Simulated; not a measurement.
A geometry optimisation was started from the structure below. Hf(OH)4 (intended: SMILES [OH][Hf]([OH])([OH])[OH]), every atom displaced at random, sigma 0.40 A.

```xyz
9

Hf    -0.6391    -0.1207     0.1956
O      1.9074    -0.5766    -1.0826
H      1.9168     1.0502    -0.8614
O      0.2487     0.4816     1.3183
H      0.9655     0.2145     1.9907
O     -0.2574     1.2783    -0.2775
H     -0.8771     1.3227    -1.4417
O     -1.3219    -1.3425    -0.3060
H     -1.9429    -2.3074     0.4648
```
Charge 0, spin multiplicity 1.

### Question
What does the optimisation end at, by PBE0/def2-TZVP with def2 ECPs, restricted as run?

### Answer
After 17 energy evaluations the energy has fallen by 665.6 kcal/mol and it returns to the intended Hf(OH)4, with four OH groups bound tetrahedrally to Hf. Against the distorted start, by distance alone: No longer counted as bonds: Hf1–H5 (2.43 → 2.83 Å), Hf1–H7 (2.20 → 2.83 Å). Newly counted as bonds: O2–H3 (1.64 → 0.95 Å), O6–H7 (1.32 → 0.95 Å), O8–H9 (1.38 → 0.95 Å). The end point (S4): minimum.

Final geometry:
Bonds (Å): Hf1–O2 1.936, Hf1–O4 1.936, Hf1–O6 1.936, Hf1–O8 1.936, O2–H3 0.951, O4–H5 0.951, O6–H7 0.951, O8–H9 0.951; angles (°): O2–Hf1–O4 109.3, O2–Hf1–O6 109.4, O2–Hf1–O8 109.7, O4–Hf1–O6 109.7, O4–Hf1–O8 109.3, O6–Hf1–O8 109.4, Hf1–O2–H3 155.3, Hf1–O4–H5 155.3, Hf1–O6–H7 155.4, Hf1–O8–H9 155.4.

Spin–orbit coupling is left out, which matters for heavy atoms. Bonds are judged by distance (1.2 times the sum of covalent radii, 1.32 for bridging hydrogen, 1.5 where pieces are held stiffly; atoms across a flat four-ring of two O, N, S or halogen bridges, and doubly bridged s-block atoms, are not joined).
